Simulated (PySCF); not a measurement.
One computed conformer, non-relativistic Hamiltonian, gas phase, fast rotation and ring inversion assumed for equivalent nuclei. PBE0/pcSseg-1 with gauge-including orbitals; GFN2-xTB structure; PySCF 2.14.0 with density-fitted response routines.

Referencing at the same level of theory: 1H (σ = 31.72 ppm) and 13C (σ = 186.93 ppm) vs TMS. Shifts are as computed. Against solution values, carbons near 30 ppm lie about +3 ppm off and those near 130 ppm about +5 ppm; carbons on Cl a further +6 ppm. Of 1309 compounds with measured shifts, 239 miss one by over three times the rms of a fit or turn the order of signals round; such compounds aren't used in these exercises. Carbons bonded to Cl come out too deshielded.

Q: Order these molecules by the shift of their most deshielded carbon, lowest δ first.
A. C/C=C(/CCl)[SiH2]C(F)(F)F
B. C=NC1=CC(=O)C(=O)C=C1
C. O=C1CC=C(F)[SiH2]1
D. FC(F)(F)[C@@H](Cl)[C@@H]1CC[SiH2]1

A: D (134.4 ppm, CF3 carbon), A (156.4 ppm, alkene CH), B (185.5 ppm, ketone carbonyl carbon), C (248.8 ppm, carbonyl carbon).

Q: Order these molecules by the shift of their most shielded carbon, lowest δ first.
A. FC(F)(F)[C@@H](Cl)[C@@H]1CC[SiH2]1
B. C/C=C(/Cl)C[SiH2]C(F)(F)F
C. C=NC1=CC(=O)C(=O)C=C1
D. C/C=C(/CCl)[SiH2]C(F)(F)F
E. O=C1CC=C(F)[SiH2]1

A: A (7.3 ppm, sp3 CH2 bonded to Si), B (16.8 ppm, allylic methyl carbon), D (23.6 ppm, allylic methyl carbon), E (51.8 ppm, sp3 CH2 α to a carbonyl), C (110.7 ppm, α carbon of a C=C–C=O unit).

Q: How many 13C and 1H signals does each give (equivalence by symmetry and fast rotation, but not about amide C–N or C=N bonds)? `O=C1CC=C(F)[SiH2]1`, `FC(F)(F)[C@@H](Cl)[C@@H]1CC[SiH2]1`, `C/C=C(/Cl)C[SiH2]C(F)(F)F`, `C/C=C(/CCl)[SiH2]C(F)(F)F`, `C=NC1=CC(=O)C(=O)C=C1`

A: O=C1CC=C(F)[SiH2]1: 4 C, 3 H; FC(F)(F)[C@@H](Cl)[C@@H]1CC[SiH2]1: 5 C, 8 H; C/C=C(/Cl)C[SiH2]C(F)(F)F: 5 C, 4 H; C/C=C(/CCl)[SiH2]C(F)(F)F: 5 C, 4 H; C=NC1=CC(=O)C(=O)C=C1: 7 C, 5 H.

Run times: 5 timed runs behind this (PBE0/pcSseg-1 NMR shielding; inputs of 12 to 18 atoms) needed 30 s to 1.8 min of wall time each (median 88 s), on one thread of Arm Neoverse N1 (where recorded). Some hosts were shared with other jobs.
